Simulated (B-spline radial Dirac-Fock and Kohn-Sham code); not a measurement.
# Energy-loss ionisation edge M4 of Es

System: the Es atom in the configuration [Rn] 5f11 7s2. Method: the first Born approximation with generalised oscillator strengths from a Dirac-Hartree-Slater potential (longitudinal and transverse terms; continuum final states only, so no white lines or fine structure). Computed with a radial B-spline solver. The edge is taken at 4625.0 eV (orbital energy of the model).

Edge shape dσ/dE in barn per eV:

| E − edge (eV) | 120 kV, 10 mrad | 300 kV, 10 mrad | 300 kV, 20 mrad |
| --- | --- | --- | --- |
| 1 | 0.00330 | 0.00833 | 0.0190 |
| 3 | 0.00573 | 0.0146 | 0.0324 |
| 6 | 0.0105 | 0.0270 | 0.0591 |
| 10 | 0.0178 | 0.0460 | 0.100 |
| 15 | 0.0259 | 0.0668 | 0.145 |
| 20 | 0.0310 | 0.0801 | 0.174 |
| 30 | 0.0351 | 0.0910 | 0.198 |
| 40 | 0.0367 | 0.0950 | 0.207 |
| 50 | 0.0374 | 0.0970 | 0.211 |
| 65 | 0.0374 | 0.0971 | 0.212 |
| 80 | 0.0367 | 0.0955 | 0.209 |
| 100 | 0.0359 | 0.0936 | 0.205 |
| 125 | 0.0350 | 0.0914 | 0.201 |
| 150 | 0.0340 | 0.0888 | 0.196 |
| 200 | 0.0321 | 0.0843 | 0.187 |
| 250 | 0.0303 | 0.0799 | 0.179 |
| 300 | 0.0287 | 0.0759 | 0.171 |

For the first setting the maximum lies 50 eV above the edge, a delayed edge: the centrifugal barrier keeps slow electrons of high angular momentum away from the core. The intensity 300 eV above the edge is 77 % of the maximum.
